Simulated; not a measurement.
Dy III, configuration [Kr] 4d10 4f10 5s2 5p5.5 5f0.5 (fractional occupations, a model configuration).

Calculated with a radial shooting solver on a logarithmic mesh with Libxc functionals: scalar-relativistic Kohn-Sham, PW91, spin-unpolarised, spherical densities, point nucleus.

Energy parts (hartree):
total: -12157.2958
kinetic: 13117.3904
electron-nucleus: -29708.7019
Hartree: 4697.9005
exchange-correlation: -263.8849

Orbitals (lengths in bohr, moments of r in powers of bohr; r(90%) holds 90 % of the orbital's charge):
orbital,occ.,eigenvalue (hartree),r(90%),<r^4>
1s,2,-1972.953,0.0382,9.908e-07
2s,2,-329.1120,0.139,0.0001558
2p,6,-292.0879,0.129,0.0001174
3s,2,-73.77582,0.344,0.005955
3p,6,-62.41188,0.349,0.006265
3d,10,-47.80371,0.330,0.004954
4s,2,-15.13352,0.761,0.1463
4p,6,-11.39426,0.817,0.1932
4d,10,-6.30391,0.918,0.3057
4f,10,-0.79400,1.49,2.841
5s,2,-2.48129,1.86,5.238
5p,5.5,-1.60145,2.22,10.46
5f,0.5,-0.20306,9.30,3095

The highest occupied level is 5f at -5.526 eV. The density falls to 0.001 e/bohr^3 at r = 3.42 bohr.

The run behind this took 0.3 s of wall time on one thread (processor not recorded).
